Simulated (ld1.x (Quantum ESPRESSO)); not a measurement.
revPBE PAW dataset for At (Z = 85), scalar-relativistic all-electron reference.

Input for ld1.x (Quantum ESPRESSO) 7.5:

```
&input
   title='At', zed=85., rel=1, dft='REVPBE', iswitch=3,
   config='[Xe] 4f14 5d10 6s2 6p3',
   nld=3, rlderiv=1.90, eminld=-6.0, emaxld=5.0, deld=0.02
 /
 &inputp
   pseudotype=3, lpaw=.true., tm=.true., lloc=-1, rcloc=1.70,
   nlcc=.true., rcore=1.30,
   which_augfun='BESSEL', rmatch_augfun=1.45,
   file_pseudopw='At.UPF', file_wfcaegen='ae.wfc', file_wfcncgen='nc.wfc', file_beta='beta', file_chi='chi', file_wfcusgen='us.wfc'
 /
6
6S  1  0   2.00   0.00  1.40  1.55  0.0
6S  1  0   0.00   1.40  1.40  1.55  0.0
6P  2  1   3.00   0.00  1.30  1.75  0.0
6P  2  1   0.00  -0.55  1.30  1.75  0.0
5D  3  2  10.00   0.00  1.40  1.60  0.0
5D  3  2   0.00  -2.55  1.40  1.60  0.0
 &test
   configts(1)='5d10 6s2 6p3'
 /
```

Command:

```bash
ld1.x < At.in > At.out
```

Output (shortened: banner, matrices, multipoles, cross overlaps and the repeated all-electron block are left out):

```
[... start of the log left out ...]
       Setting wfc to zero for this iteration
       (This warning will only be printed once per wavefunction)

       Zero norm: self consistency problem; state:  2 (l=  0, j=0.0)

       Warning: n=2, l=1 expected 0 nodes, found 1
       Setting wfc to zero for this iteration
       (This warning will only be printed once per wavefunction)

       Zero norm: self consistency problem; state:  3 (l=  1, j=0.0)

       Warning: n=3, l=2 expected 0 nodes, found 1
       Setting wfc to zero for this iteration
       (This warning will only be printed once per wavefunction)

       Zero norm: self consistency problem; state:  2 (l=  0, j=0.0)
       Zero norm: self consistency problem; state:  3 (l=  1, j=0.0)
       Zero norm: self consistency problem; state:  1 (l=  2, j=0.0)
       Zero norm: self consistency problem; state:  2 (l=  0, j=0.0)
       Zero norm: self consistency problem; state:  3 (l=  1, j=0.0)
       Zero norm: self consistency problem; state:  1 (l=  2, j=0.0)
       Zero norm: self consistency problem; state:  2 (l=  0, j=0.0)
       Zero norm: self consistency problem; state:  3 (l=  1, j=0.0)
       Zero norm: self consistency problem; state:  1 (l=  2, j=0.0)
       Zero norm: self consistency problem; state:  2 (l=  0, j=0.0)
       Zero norm: self consistency problem; state:  3 (l=  1, j=0.0)
       Zero norm: self consistency problem; state:  1 (l=  2, j=0.0)
       Zero norm: self consistency problem; state:  2 (l=  0, j=0.0)
       Zero norm: self consistency problem; state:  3 (l=  1, j=0.0)

 %%%%%%%%%%%%%%%%%%%%%%%%%%%%%%%%%%%%%%%%%%%%%%%%%%%%%%%%%%%%%%%%%%%%%%%%%%%%%%
     Error in routine run_pseudo (1):
     Errors in PS-KS equation
 %%%%%%%%%%%%%%%%%%%%%%%%%%%%%%%%%%%%%%%%%%%%%%%%%%%%%%%%%%%%%%%%%%%%%%%%%%%%%%

     stopping ...
```

The run stopped because the pseudo-atom solver did not find the valence states with the expected number of nodes, which is the usual sign of a ghost state.

The run took about 0.67 s on one core of a shared server CPU.
